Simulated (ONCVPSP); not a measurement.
Building the ONCV potential for technetium (PBE, scalar-relativistic).

Input for ONCVPSP 4.0.1:

```
# ATOM AND REFERENCE CONFIGURATION
# atsym  z   nc   nv     iexc    psfile
  Tc 43.00    8    2        4      upf
#
#   n    l    f
    1    0    2.00
    2    0    2.00
    2    1    6.00
    3    0    2.00
    3    1    6.00
    3    2   10.00
    4    0    2.00
    4    1    6.00
    4    2    5.00
    5    0    1.00
#
# PSEUDOPOTENTIAL AND OPTIMIZATION
# lmax
    2
#
#   l,   rc,      ep,       ncon, nbas, qcut
    0    2.90    0.00    3    7    2.00
    1    3.10    0.16    3    7    3.10
    2    1.90    0.00    4    9    7.00
#
# LOCAL POTENTIAL
# lloc, lpopt,  rc(5),   dvloc0
    4    3    1.80   -1.00
#
# VANDERBILT-KLEINMAN-BYLANDER PROJECTORs
# l, nproj, debl
    0    2    1.60
    1    2    3.60
    2    3    1.40
#
# MODEL CORE CHARGE
# icmod, fcfact, rcfact
    0    0.00    0.00
#
# LOG DERIVATIVE ANALYSIS
# epsh1, epsh2, depsh
   -2.00    5.00    0.02
#
# OUTPUT GRID
# rlmax, drl
    6.00    0.01
#
# TEST CONFIGURATIONS
# ncnf
    4
# nvcnf
#   n    l    f
    2
    4    2    5.00
    5    0    2.00
#
    2
    4    2    5.00
    5    0    0.00
#
    2
    4    2    4.00
    5    0    0.00
#
    2
    4    2    5.50
    5    0    1.50
#
```

Command:

```bash
oncvpsp.x < Tc.dat > Tc.out
```

The program printed (shortened: citation, most of the input echo, consistency checks and plot data are left out):

```
ONCVPSP  (Optimized Norm-Conservinng Vanderbilt PSeudopotential)
scalar-relativistic version 4.0.1

#   n    l    f        energy (Ha)
    1    0    2.00    -7.6719161E+02
    2    0    2.00    -1.0969319E+02
    2    1    6.00    -9.8201506E+01
    3    0    2.00    -1.9336344E+01
    3    1    6.00    -1.5563829E+01
    3    2   10.00    -9.4596173E+00
    4    0    2.00    -2.9746647E+00
    4    1    6.00    -1.9448815E+00
    4    2    5.00    -5.1802035E-01
    5    0    1.00    -4.1872512E-01

Reference configufation results
  iterations    24
  all-electron total energy (Ha)   -4.28529260D+03

Begin loop to  construct optimized pseudo wave functions
and semi-local pseudopoentials for all angular momenta

   Wellstate for l =  0  n =  7
     eigenvalue =   1.1813
     asymptotic potential =   1.6813
     half-point radius =  5.1149

Calculating optimized projector #   1

 for l=   0

    Fraction of norm inside rc  0.498023
    Optimizing pswf for qcut=   2.00 a_B^-1,  ecut=   2.00 Ha
    Residual kinetic energy error=  3.75D-03 Ha

    Energy error per electron        Cutoff
         Ha          eV             Ha
         0.01000     0.27211        1.42
         0.00100     0.02721        5.78
         0.00010     0.00272       16.96
         0.00001     0.00027       35.21

Calculating optimized projector #   2

 for l=   0

    Fraction of norm inside rc  0.154600
    Optimizing pswf for qcut=   2.00 a_B^-1,  ecut=   2.00 Ha
    Residual kinetic energy error=  1.21D-01 Ha

    Energy error per electron        Cutoff
         Ha          eV             Ha
         0.01000     0.27211        5.52
         0.00100     0.02721       18.89
         0.00010     0.00272       24.29
         0.00001     0.00027       42.75

WARNING wellstate: moderately localized bound state found for n= 5 l=  1
WARNING scattering state with energy  0.05000000
WARNING will be used for the first projector

   Wellstate for l =  1  n =  6
     eigenvalue =   0.0500
     asymptotic potential =   0.5500
     half-point radius =  9.3606

   Wellstate for l =  1  n =  9
     eigenvalue =   3.6500
     asymptotic potential =   4.1500
     half-point radius =  5.3887

Calculating optimized projector #   1

 for l=   1

    Fraction of norm inside rc  0.183482
    Optimizing pswf for qcut=   3.10 a_B^-1,  ecut=   4.80 Ha
    Residual kinetic energy error=  1.87D-05 Ha

    Energy error per electron        Cutoff
         Ha          eV             Ha
         0.01000     0.27211        0.99
         0.00100     0.02721        3.08
         0.00010     0.00272        4.05
         0.00001     0.00027        6.45

Calculating optimized projector #   2

 for l=   1

    Fraction of norm inside rc  0.144215
    Optimizing pswf for qcut=   3.10 a_B^-1,  ecut=   4.80 Ha
    Residual kinetic energy error=  8.39D-02 Ha

    Energy error per electron        Cutoff
         Ha          eV             Ha
         0.01000     0.27211       13.53
         0.00100     0.02721       24.32
         0.00010     0.00272       48.27
         0.00001     0.00027      102.10

   Wellstate for l =  2  n =  6
     eigenvalue =   0.8820
     asymptotic potential =   1.3820
     half-point radius =  5.1484

   Wellstate for l =  2  n =  6
     eigenvalue =   2.2820
     asymptotic potential =   2.7820
     half-point radius =  3.3430

Calculating optimized projector #   1

 for l=   2

    Fraction of norm inside rc  0.690478
    Optimizing pswf for qcut=   7.00 a_B^-1,  ecut=  24.47 Ha
    Residual kinetic energy error=  1.28D-05 Ha

    Energy error per electron        Cutoff
         Ha          eV             Ha
         0.01000     0.27211       14.91
         0.00100     0.02721       18.70
         0.00010     0.00272       21.93
         0.00001     0.00027       26.80

Calculating optimized projector #   2

 for l=   2

    Fraction of norm inside rc  0.078114
    Optimizing pswf for qcut=   7.00 a_B^-1,  ecut=  24.47 Ha
    Residual kinetic energy error=  1.55D-05 Ha

    Energy error per electron        Cutoff
         Ha          eV             Ha
         0.01000     0.27211       13.78
         0.00100     0.02721       18.33
         0.00010     0.00272       21.98
         0.00001     0.00027       26.31

Calculating optimized projector #   3

 for l=   2

    Fraction of norm inside rc  0.132904
    Optimizing pswf for qcut=   7.00 a_B^-1,  ecut=  24.47 Ha
    Residual kinetic energy error=  9.05D-05 Ha

    Energy error per electron        Cutoff
         Ha          eV             Ha
         0.01000     0.27211       16.77
         0.00100     0.02721       21.11
         0.00010     0.00272       24.33
         0.00001     0.00027       34.74

Construct Vanderbilt / Kleinmman-Bylander projectors

B matrix Hermiticity error, ll=   0
   1   2   -6.9515E-05

  Orthonormal projector coefficients  5.2797E+00  1.1351E+00

B matrix Hermiticity error, ll=   1
   1   2    5.3451E-05

  Orthonormal projector coefficients  5.0532E+00  9.4610E-01

B matrix Hermiticity error, ll=   2
   1   2   -1.0131E-04
   1   3   -2.2845E-04
   2   3   -6.7751E-05

  Orthonormal projector coefficients -2.4519E+01 -1.6832E+00 -3.5660E-01

Pseudoatom total energy  -11.075477

Diagnostic tests using Vanderbilt-Kleinman-Bylander pseudopotentials
  1 or more projectors used as specified by nproj input data

   l    rcore       rmatch      e in        delta e   norm test  slope test

   0   2.9114242   2.9998213  -0.4187251   0.0000486   1.0000414   1.0006147
   0   2.9114242   2.9998213   1.1812749   0.0001488   0.9999755   0.9999755

   1   3.1094478   3.2038574   0.0500000   0.0000166   1.0000536   1.0000536
   1   3.1094478   3.2038574   3.6500000   0.0001257   1.0001519   1.0001519

   2   1.9039207   1.9617278  -0.5180203  -0.0001034   1.0000161   0.9997750
   2   1.9039207   1.9617278   0.8819797  -0.0000245   1.0002073   1.0002073
   2   1.9039207   1.9617278   2.2819797  -0.0000570   1.0004924   1.0004924

 Testing for bound ghosts
   n   l    E NL Schr. Eq   E Basis Diag.   E Cutoff

   1   0       -0.418677       -0.418421     22.08

   2   1       -0.254166       -0.252805     23.14

   3   2       -0.518124       -0.517169    152.91

 Testing for highly-localized positive-energy ghosts
       l    <radius>/rc     E Basis Diag.   E Cutoff

       1        0.292714        3.522760     23.14  WARNING - GHOST(+)

Test configuration 0

   n   l     f        eae           eps        diff
   1   0  2.0000 -767.19161285
   2   0  2.0000 -109.69318972
   2   1  6.0000  -98.20150579
   3   0  2.0000  -19.33634392
   3   1  6.0000  -15.56382946
   3   2 10.0000   -9.45961730
   4   0  2.0000   -2.97466468
   4   1  6.0000   -1.94488147
   4   2  5.0000   -0.51802035   -0.51812371   -1.03D-04
   5   0  1.0000   -0.41872512   -0.41867657    4.86D-05

    Total energies and differences
      AE_ref= -4.28529260D+03  AE_tst= -4.28529260D+03  dif=  0.00D+00
      PS_ref= -1.10754769D+01  PS_tst= -1.10754769D+01  dif= -7.11D-15
      PSP excitation error=  7.11D-15

Test configuration 1

   n   l     f        eae           eps        diff
   1   0  2.0000 -766.91233092
   2   0  2.0000 -109.41704346
   2   1  6.0000  -97.92516606
   3   0  2.0000  -19.05958363
   3   1  6.0000  -15.28708537
   3   2 10.0000   -9.18309683
   4   0  2.0000   -2.69664682
   4   1  6.0000   -1.66631993
   4   2  5.0000   -0.24482824   -0.24494227   -1.14D-04
   5   0  2.0000   -0.18533585   -0.18595317   -6.17D-04

    Total energies and differences
      AE_ref= -4.28529260D+03  AE_tst= -4.28559224D+03  dif= -3.00D-01
      PS_ref= -1.10754769D+01  PS_tst= -1.13755725D+01  dif= -3.00D-01
      PSP excitation error=  4.59D-04

Test configuration 2

   n   l     f        eae           eps        diff
   1   0  2.0000 -767.51429117
   2   0  2.0000 -110.01148598
   2   1  6.0000  -98.52007374
   3   0  2.0000  -19.65507038
   3   1  6.0000  -15.88252776
   3   2 10.0000   -9.77804144
   4   0  2.0000   -3.29325710
   4   1  6.0000   -2.26334951
   4   2  5.0000   -0.82690781   -0.82649696    4.11D-04

    Total energies and differences
      AE_ref= -4.28529260D+03  AE_tst= -4.28474682D+03  dif=  5.46D-01
      PS_ref= -1.10754769D+01  PS_tst= -1.05309268D+01  dif=  5.45D-01
      PSP excitation error=  1.24D-03

Test configuration 3

   n   l     f        eae           eps        diff
   1   0  2.0000 -768.05351894
   2   0  2.0000 -110.55727336
   2   1  6.0000  -99.06547522
   3   0  2.0000  -20.19494501
   3   1  6.0000  -16.42237941
   3   2 10.0000  -10.31877144
   4   0  2.0000   -3.80983525
   4   1  6.0000   -2.77012434
   4   2  4.0000   -1.29188068   -1.29544839   -3.57D-03

    Total energies and differences
      AE_ref= -4.28529260D+03  AE_tst= -4.28369190D+03  dif=  1.60D+00
      PS_ref= -1.10754769D+01  PS_tst= -9.47458560D+00  dif=  1.60D+00
      PSP excitation error= -1.92D-04

Test configuration 4

   n   l     f        eae           eps        diff
   1   0  2.0000 -766.85186922
   2   0  2.0000 -109.35239218
   2   1  6.0000  -97.86079638
   3   0  2.0000  -18.99619858
   3   1  6.0000  -15.22368803
   3   2 10.0000   -9.11935363
   4   0  2.0000   -2.63827758
   4   1  6.0000   -1.61091255
   4   2  5.5000   -0.20289554   -0.20294783   -5.23D-05
   5   0  1.5000   -0.16888898   -0.16942245   -5.33D-04

    Total energies and differences
      AE_ref= -4.28529260D+03  AE_tst= -4.28561554D+03  dif= -3.23D-01
      PS_ref= -1.10754769D+01  PS_tst= -1.13985994D+01  dif= -3.23D-01
      PSP excitation error=  1.81D-04
```

The run took about 5.6 s on one core of a shared server CPU.
